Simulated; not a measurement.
All-electron atom: Li III in 1s0.75 2p0.25 (fractional occupations, a model configuration). Calculated with a radial shooting solver on a logarithmic mesh with Libxc functionals: non-relativistic Kohn-Sham, SOGGA, spin-polarised, spherical densities, point nucleus; open shells are filled with parallel spins first.

Unscreened Slater integrals over Kohn-Sham orbitals (eV). They are taken over the spin-up orbitals. Empty in this configuration: 2s.

integral,value
"F0(2p,2p)",12.958
"F2(2p,2p)",6.1828
"F0(2p,1s)",17.621
"G1(2p,1s)",3.0585
"F0(2p,2s)",11.901
"G1(2p,2s)",6.8463
"F0(1s,1s)",51.301
"F0(1s,2s)",15.679
"G0(1s,2s)",1.4653
"F0(2s,2s)",11.225

Derived for the open shells (J is the average intra-shell exchange parameter used in DFT+U). 2p: J = F2/5 = 1.237 eV.

Run time: the calculation behind this needed 0.05 s on one thread (processor not recorded).
